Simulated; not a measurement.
Ionisation ladder of rubidium, from Rb to Rb21+. Each ion is in the ground configuration listed by NIST, and IE = E(next ion) - E(this ion). Method: scalar-relativistic Kohn-Sham, r2SCAN, spin-polarised, spherical densities, finite nucleus; open shells are filled with parallel spins first (spin-orbit coupling, left out, can overturn this in heavy ions); meta-GGA in the generalised Kohn-Sham scheme; Fermi nuclear charge, rms radius 4.2036 fm; computed with a radial shooting solver on a logarithmic mesh with Libxc functionals.

species      configuration  E (hartree)  IE, Delta-SCF (eV)  <r> HOMO (bohr)  IE, NIST (eV)       kind  error (eV)
Rb                [Kr] 5s1  -2981.68263               4.090             5.22          4.177       exp.      -0.087
Rb+                   [Kr]  -2981.53234              27.812             1.71         27.290       exp.      +0.522
Rb2+     [Ar] 3d10 4s2 4p5  -2980.51028              39.511             1.64         39.247  semi-emp.      +0.264
Rb3+     [Ar] 3d10 4s2 4p4  -2979.05828              51.493             1.58           52.2  semi-emp.      -0.707
Rb4+     [Ar] 3d10 4s2 4p3  -2977.16593              69.818             1.51           68.4     theory      +1.378
Rb5+     [Ar] 3d10 4s2 4p2  -2974.60018              83.957             1.46             83     theory      +1.057
Rb6+     [Ar] 3d10 4s2 4p1  -2971.51483              98.115             1.42          98.67  semi-emp.      -0.555
Rb7+         [Ar] 3d10 4s2  -2967.90916              132.66             1.28          132.8  semi-emp.        -0.1
Rb8+         [Ar] 3d10 4s1  -2963.03402              151.27             1.25         150.63       exp.        +0.6
Rb9+             [Ar] 3d10  -2957.47481              278.23            0.511          277.1       exp.        +1.1
Rb10+             [Ar] 3d9  -2947.24995              317.36            0.498            313     theory        +4.3
Rb11+             [Ar] 3d8  -2935.58721              357.94            0.486            356     theory        +1.9
Rb12+             [Ar] 3d7  -2922.43316              399.85            0.475            400     theory        -0.2
Rb13+             [Ar] 3d6  -2907.73899              442.91            0.465            443     theory        -0.1
Rb14+             [Ar] 3d5  -2891.46235              505.64            0.449            502     theory        +3.6
Rb15+             [Ar] 3d4  -2872.88027              553.56            0.440            550     theory        +3.6
Rb16+             [Ar] 3d3  -2852.53732              602.74            0.431            601     theory        +1.7
Rb17+             [Ar] 3d2  -2830.38704              653.09            0.423            654     theory        -0.9
Rb18+             [Ar] 3d1  -2806.38647              704.45            0.415            706     theory        -1.5
Rb19+                 [Ar]  -2780.49825              863.95            0.448            857  semi-emp.        +7.0
Rb20+         [Ne] 3s2 3p5  -2748.74853              911.14            0.443            905  semi-emp.        +5.8
Rb21+         [Ne] 3s2 3p4  -2715.26481              957.64            0.439            959  semi-emp.        -1.3

Reference values: NIST Atomic Spectra Database (exp. = measured, semi-emp. = semi-empirical, theory = theoretical value adopted there). Errors are taken from the NIST values before rounding. The ionisation energy per charge of the ion left behind rises most, in proportion, at Rb+ ([Kr]), from 4.090 to 13.906 eV. Against the entries that are not theoretical the mean signed error is +0.1 % and the largest -2.1 %. Open shells are spherical and high-spin; term and fine-structure splittings are not resolved.

Timing: 23 timed runs behind this needed 0.1 to 3.8 s of wall time each (median 0.13 s), on one thread (processor not recorded).
